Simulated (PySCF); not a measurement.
The vertical singlet excitations below were computed for one of the candidates. The calculation used PySCF, TDDFT wB97X-D/def2-SVPD, vertical, gas phase, core orbitals frozen in the response. Geometries: PBE0-D3(BJ)/def2-SVP, one conformer each.

| state | E (eV) | f |
| --- | --- | --- |
| S1 | 6.01 | 0.0003 |
| S2 | 6.29 | 0.0026 |
| S3 | 7.37 | 0.0097 |
| S4 | 7.59 | 0.0097 |
| S5 | 7.67 | 0.012 |
| S6 | 8.33 | 0.013 |
| S7 | 8.55 | 0.015 |
| S8 | 8.63 | 0.0034 |
| S9 | 8.84 | 0.018 |
| S10 | 8.97 | 0.0061 |

Question: Which candidate is it? All have the formula C7H15B.
A. `CC[C@@H]1CBC[C@H]1C`
B. `BC1CCCCCC1`
C. `C=C(C)CCB(C)C`
D. `CB(C)CC=C(C)C`

Answer: A. Its S1 lies at 6.01 eV; the nearest of the others has S1 at 5.69 eV. S1 is HOMO→LUMO (87%). Löwdin shares by element: HOMO carbon 47% or more, boron 23% (atoms not listed hold the other 30%); LUMO boron 48%, carbon 26% or more, hydrogen 10% or more (atoms not listed hold the other 16%). At the same level the other candidates give, for their lowest levels:
- `BC1CCCCCC1`: 5.69 eV (f 0.007); 6.09 eV (f 0.001); 7.27 eV (f 0.006); 7.38 eV (f 0.035); 8.12 eV (f 0.019); T1 5.19 eV; HOMO -9.90, LUMO 0.85 eV
- `CB(C)CC=C(C)C`: 5.56 eV (f 0.006); 6.33 eV (f 0.013); 6.68 eV (f 0.001); 6.82 eV (f 0.442); 7.14 eV (f 0.056); T1 4.26 eV; HOMO -8.17, LUMO 1.70 eV
- `C=C(C)CCB(C)C`: 6.42 eV (f 0.004); 6.64 eV (f 0.031); 6.97 eV (f 0.120); 7.06 eV (f 0.258); 7.41 eV (f 0.120); T1 4.41 eV; HOMO -8.87, LUMO 1.62 eV
Triplets come from the Tamm–Dancoff approximation.

Time and hardware: 4 timed runs behind this (TDDFT wB97X-D/def2-SVPD; inputs of 23 atoms) took 3.8 to 19 min of wall time each, on one thread of various Arm Neoverse and Intel Xeon processors. The hosts were shared with other jobs, which can slow a run.
